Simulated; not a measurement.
Reaction (ligand exchange at a Cd–O bond): `C[S][Cd][OH]` + NH₃ → `C[S][Cd][NH2]` + H₂O

Isolated molecules relaxed with PBE0-D4/def2-TZVP; ΔE leaves out vibrations. CCSD(T)/CBS adds triple-zeta CCSD(T) − MP2 to the extrapolated MP2 energy (def2 sets, frozen cores). This one scheme is used for every species. DFT in def2-TZVPP. HSE06 is defined as in plane-wave codes. Elements past krypton have def2 core potentials. For Cd outer-core shells are correlated without core-valence functions, which leaves a few kJ/mol of doubt a bond. Each species was taken in one conformer, which may not be the lowest.

`C[S][Cd][OH]`:

Cartesian coordinates in Å:
```
C 0.217 1.062 1.380
S -0.066 -0.737 1.353
Cd -0.348 -1.187 -0.903
O -0.709 -1.579 -2.800
H 0.354 1.329 2.428
H 1.116 1.342 0.834
H -0.639 1.615 0.995
H 0.075 -1.846 -3.286
```

NH₃:

Cartesian coordinates in Å:
```
N 0.168 0.140 0.178
H 0.098 0.606 -0.719
H 0.506 -0.798 0.000
H -0.773 0.052 0.541
```

`C[S][Cd][NH2]`:

```xyz
9

C     1.862    0.988    0.598
S     1.363    0.458   -1.073
Cd   -0.739   -0.477   -0.723
N    -2.544   -1.257   -0.291
H     1.184    1.735    1.008
H     1.941    0.146    1.285
H     2.849    1.440    0.494
H    -2.614   -2.241   -0.520
H    -3.302   -0.791   -0.777
```

H₂O:

Cartesian coordinates in Å:
```
O 0.277 -0.162 0.220
H 0.049 -0.381 -0.686
H -0.326 0.543 0.466
```

| level | ΔE (eV) |
| --- | --- |
| CAM-B3LYP-D4 | 0.21 |
| ωB97X-V | 0.21 |
| PBE0 | 0.18 |
| HSE06 | 0.17 |

What does CCSD(T)/CBS give? (Estimate.)

The program gave: +0.17 eV. The listed levels differ from it by 0.04, 0.04, 0.01, 0.00 eV.

Largest T1 diagnostic among the species: 0.015.

Leaving LDA and LC-ωPBE aside and taking each functional with its dispersion term where it has one, the values, not all of them listed here, spread over 0.11 eV, from PBE-QIDH to B97M-V. LDA lies −0.07 eV from PBE without D4. From r2SCAN to r2SCAN0 (25 % exact exchange), in def2-TZVPP and without D4, ΔE moves by −0.03 eV.

CCSD(T)/CBS has its own doubt, a few kJ/mol and more with outer-core shells, so smaller differences from it don't rank the levels.

Wall times of runs on species here (3 to 9 atoms): PBE0-D4/def2-TZVPP single point (4 runs), 0.2 to 2.8 s each; LC-wPBE/def2-TZVPP single point (3 runs), 0.75 to 2.5 s each; B3LYP-D4/def2-TZVPP single point (4 runs), 0.25 to 4.2 s each; B97M-V/def2-TZVPP single point (4 runs), 0.55 to 9.5 s each; PBE0-D4/def2-TZVP relaxation (4 runs), 0.8 to 53 s each; CCSD(T)/def2-TZVPP single point (4 runs), 0.3 s to 4.1 min each. They ran on 2 to 4 threads of various AMD EPYC and Arm Neoverse processors (where recorded). Some hosts were shared with other jobs. The program was a development build.
